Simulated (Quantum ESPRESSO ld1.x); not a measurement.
Task: Po46+, configuration [Kr] 4d2. All-electron calculation, Dirac Kohn-Sham, BLYP, spin-unpolarised, spherical densities, point nucleus; open shells are shared between the two j in proportion to 2j + 1. Program: ld1.x of Quantum ESPRESSO 7.5. Some entries of the table are withheld. Estimate them.

| orbital | occ. | eigenvalue (eV) | r(max) (bohr) | <1/r> (bohr^-1) |
|---|---|---|---|---|
| 1s1/2 | 2 | -95401.4 | 0.0094 | (1) |
| 2s1/2 | 2 | -19069.1 | 0.055 | 26.18 |
| 2p1/2 | 2 | (2) | 0.041 | 26.10 |
| 2p3/2 | 4 | (3) | 0.048 | 20.54 |
| 3s1/2 | 2 | -6277.00 | 0.155 | 9.710 |
| 3p1/2 | 2 | -5990.16 | 0.144 | 9.610 |
| 3p3/2 | 4 | -5421.67 | 0.160 | 8.159 |
| 3d3/2 | 4 | -4964.95 | (4) | 8.042 |
| 3d5/2 | 6 | -4843.92 | (5) | 7.725 |
| 4s1/2 | 2 | -2888.86 | 0.332 | 4.598 |
| 4p1/2 | 2 | -2763.09 | 0.327 | 4.519 |
| 4p3/2 | 4 | -2580.03 | 0.351 | 4.024 |
| 4d3/2 | 0.8 | -2383.78 | 0.335 | 3.905 |
| 4d5/2 | 1.2 | -2345.10 | 0.340 | 3.798 |
| 5s1/2 | 0 | (6) | 0.595 | 2.609 |
| 5p1/2 | 0 | -1594.99 | 0.600 | 2.563 |
| 5p3/2 | 0 | -1517.25 | 0.635 | 2.341 |

Result: 
(1) 1s1/2 <1/r> (bohr^-1): 105.4
(2) 2p1/2 eigenvalue (eV): -18418.7
(3) 2p3/2 eigenvalue (eV): -15958.9
(4) 3d3/2 r(max) (bohr): 0.124
(5) 3d5/2 r(max) (bohr): 0.128
(6) 5s1/2 eigenvalue (eV): -1655.09

Timing: the run behind this took 1.5 s (wall time) on one thread (processor not recorded).
